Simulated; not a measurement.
The numbers below are computed, except where a source is named.
Og, configuration [Rn] 5f14 6d10 7s2 7p5 6f1 (a chosen configuration; the ground configuration is not known).

Code: a radial shooting solver on a logarithmic mesh with Libxc functionals. Model: non-relativistic Kohn-Sham, r2SCAN, spin-unpolarised, spherical densities, point nucleus; meta-GGA in the generalised Kohn-Sham scheme; relativity is left out, which matters for an element this heavy.

Energy parts (eV):
total: -1260701.25
kinetic: 1260509.29
electron-nucleus: -2981919.98
Hartree: 478437.91
exchange-correlation: -17728.47

Orbitals (lengths in bohr, moments of r in powers of bohr; <r^-3> diverges for s and p1/2; r(90%) holds 90 % of the orbital's charge):
| orbital | occ. | eigenvalue (eV) | <r^4> | r(90%) | <r> | <r^-3> |
|---|---|---|---|---|---|---|
| 1s | 2 | -168575.8 | 1.202e-07 | 0.0227 | 0.01280 | - |
| 2s | 2 | -30828.09 | 0.00001809 | 0.0812 | 0.05308 | - |
| 2p | 6 | -30054.92 | 0.00001107 | 0.0718 | 0.04464 | 61100 |
| 3s | 2 | -8499.319 | 0.0005395 | 0.188 | 0.1297 | - |
| 3p | 6 | -8101.346 | 0.0004572 | 0.181 | 0.1223 | 14580 |
| 3d | 10 | -7357.715 | 0.0002781 | 0.161 | 0.1051 | 2716 |
| 4s | 2 | -2504.978 | 0.008737 | 0.376 | 0.2652 | - |
| 4p | 6 | -2305.414 | 0.008569 | 0.375 | 0.2618 | 4245 |
| 4d | 10 | -1930.088 | 0.007934 | 0.369 | 0.2524 | 748.3 |
| 4f | 14 | -1401.374 | 0.006097 | 0.347 | 0.2306 | 216.1 |
| 5s | 2 | -675.2172 | 0.1158 | 0.713 | 0.5106 | - |
| 5p | 6 | -584.4137 | 0.1272 | 0.731 | 0.5201 | 1241 |
| 5d | 10 | -418.0724 | 0.1570 | 0.774 | 0.5413 | 200.3 |
| 5f | 14 | -200.5726 | 0.2489 | 0.871 | 0.5896 | 47.27 |
| 6s | 2 | -141.4134 | 1.839 | 1.42 | 1.021 | - |
| 6p | 6 | -108.0718 | 2.386 | 1.52 | 1.083 | 283.8 |
| 6d | 10 | -52.2300 | 4.854 | 1.82 | 1.265 | 36.21 |
| 7s | 2 | -20.8027 | 53.31 | 3.32 | 2.337 | - |
| 7p | 5 | -12.6494 | 95.98 | 3.85 | 2.682 | 38.13 |
| 6f | 1 | -0.3465 | 173800 | 25.7 | 16.62 | 0.1931 |

The highest occupied level is 6f at -0.347 eV. The electron density at the nucleus is 1.196e+06 e/bohr^3. Summed over all electrons, <r^2> = 425.3 bohr^2, which gives a Langevin (diamagnetic) susceptibility term of -337 x 10^-6 cm^3/mol. Virial ratio -V/T = 2.00015.

Empty levels of this run are not shown, since the potential may be unsettled where no density lies.

Time and hardware: the run behind this took 0.51 s on one thread of Arm Neoverse V2. The host was shared with other jobs.
